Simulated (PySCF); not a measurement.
A species of formula C6H9ClO2 has this rotational fingerprint, computed with PBE0/pcSseg-1 in PySCF (dipole) on a GFN2-xTB geometry, gas phase:

* Rotational constants: A = 1862, B = 1239, C = 995.5 MHz
* Dipole components: |μa| = 2.08 D, |μb| = 1.51 D, |μc| = 0.02 D
* Inertial defect: -171.68 u·Å²
* κ: -0.44

Question: Which structure is it? (One computed conformer of each.)
A. `[CH2:1]=[C:2]([CH2:3][Cl:4])[O:5][C:6](=[O:7])[CH2:8][CH3:9]` with C1–C2–C3–Cl4 -99°, C1–C2–O5–C6 28°, C2–O5–C6–O7 -1°, O5–C6–C8–C9 -169°
B. `[CH3:1][O:2][C@H:3]1[CH2:4][C@@H:5]([C:6](=[O:7])[Cl:8])[CH2:9]1` with C1–O2–C3–C4 180°, C4–C5–C6–O7 106°, O2–C3–C4–C5 130°, C3–C4–C5–C6 -129°, C4–C5–C9–C3 10°, O2–C3–C9–C5 -126°
C. `[CH3:1][O:2]/[C:3]([CH3:4])=[C:5](\[CH3:6])[C:7](=[O:8])[Cl:9]` with C1–O2–C3–C4 -1°, C3–C5–C7–O8 4°
D. `[CH3:1][O:2][C:3]1([C:4](=[O:5])[Cl:6])[CH2:7][CH2:8][CH2:9]1` with C1–O2–C3–C4 -67°, O2–C3–C4–O5 144°, O2–C3–C7–C8 126°, C3–C7–C8–C9 -11°, C7–C8–C9–C3 11°, O2–C3–C9–C8 -131°

Answer: D. It is COC1(C(=O)Cl)CCC1, an asymmetric top, point group C1. The candidates at the same level (rigid rotor, commonest isotopes):

```
                    SMILES  A (MHz)  B (MHz)  C (MHz)  μa (D)  μb (D)  μc (D)  Δ (u·Å²)  point group                        rotor
      CO/C(C)=C(\C)C(=O)Cl     2941    777.9    622.7    5.85    0.67    0.07    -10.01      near Cs               asymmetric top
          C=C(CCl)OC(=O)CC     2452    701.3    615.7    0.29    0.34    2.53   -105.91           C1  near-prolate asymmetric top
CO[C@H]1C[C@@H](C(=O)Cl)C1     3522    651.7    609.3    2.85    1.15    2.38    -89.49           C1  near-prolate asymmetric top
         COC1(C(=O)Cl)CCC1     1862     1239    995.5    2.08    1.51    0.02   -171.68           C1               asymmetric top
```

`CO[C@H]1C[C@@H](C(=O)Cl)C1` has A 89 % too high; `CO/C(C)=C(\C)C(=O)Cl` has A 58 % too high; `C=C(CCl)OC(=O)CC` has B 43 % too low. No structure here is proved a minimum.

Cost: 4 timed runs behind this (PBE0/pcSseg-1 NMR shielding; inputs of 18 atoms) took 31 s to 1.8 min of wall time each, on one thread of Arm Neoverse V1 (where recorded). Some hosts were shared, so the times are rough.
